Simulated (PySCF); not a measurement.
Molecule: `BrCCF`, C2H4BrF.

Atoms are numbered as in `[F:1][CH2:2][CH2:3][Br:4]` (H(Xn): hydrogen on atom n).

Geometry PBE0-D3(BJ)/def2-SVP throughout; GIAO in PySCF 2.14, gas phase, one conformer, non-relativistic; equivalent atoms averaged; basis pcSseg-2.

Problem. How do the shifts δ (against CFCl3, TMS, HBr at the same level) depend on the functional? (ppm; last column core-seconds on shared hosts with different chips, so compare them loosely)

Solution. 
```csv
functional,kind,F1,C2,C3,Br4,H(C2),H(C3),core-s
HF,Hartree–Fock,-198.9,77.9,39.5,110.5,4.22,3.30,13
LDA,LDA,-268.9,92.6,47.3,326.8,4.79,3.66,24
PBE,GGA,-257.9,90.4,46.5,293.3,4.70,3.59,28
BLYP,GGA,-254.8,91.4,47.9,302.9,4.70,3.61,29
BP86,GGA,-258.4,90.1,46.7,284.9,4.68,3.58,29
OPBE,GGA,-248.2,87.0,45.4,267.4,4.65,3.55,29
KT2,GGA,-262.2,88.0,45.1,272.9,4.66,3.64,26
KT3,GGA,-250.2,87.0,45.4,268.3,4.62,3.60,29
B97-D,GGA,-248.5,88.8,47.4,277.8,4.68,3.61,29
B3LYP,global hybrid,-241.2,88.5,46.0,260.4,4.56,3.51,23
PBE0,global hybrid,-240.1,86.8,44.3,240.3,4.52,3.47,23
mPW1PW91,global hybrid,-238.9,86.8,44.6,237.5,4.51,3.46,23
WP04,global hybrid,-230.5,88.8,47.8,262.5,4.41,3.38,32
B97-2,global hybrid,-236.8,86.2,44.9,238.6,4.52,3.48,32
BHandHLYP,global hybrid,-223.7,84.5,43.6,204.2,4.41,3.42,32
CAM-B3LYP,range-separated hybrid,-233.2,88.1,43.8,248.7,4.55,3.43,44
wB97X-D,range-separated hybrid,-233.2,86.6,42.8,233.2,4.46,3.35,44
LC-wPBE,range-separated hybrid,-223.7,87.0,40.5,220.2,4.49,3.25,54
```

Problem. Which nucleus moves most, in ppm?

Solution. Br4 (bromine bonded to C): from 110.5 ppm with HF to 326.8 ppm with LDA. The smallest spread is 0.41 ppm, at H(C3). Proton shifts span only some 12 ppm, so a few tenths of a ppm matter as much there as several ppm in carbon.

Relativistic effects, spin–orbit coupling among them, are left out; they matter for Br and for the light atoms bonded to it.

Hardware used for the timed runs behind this: one thread of Arm Neoverse N1 or Arm Neoverse V1 (where recorded). Some machines were shared with other jobs.
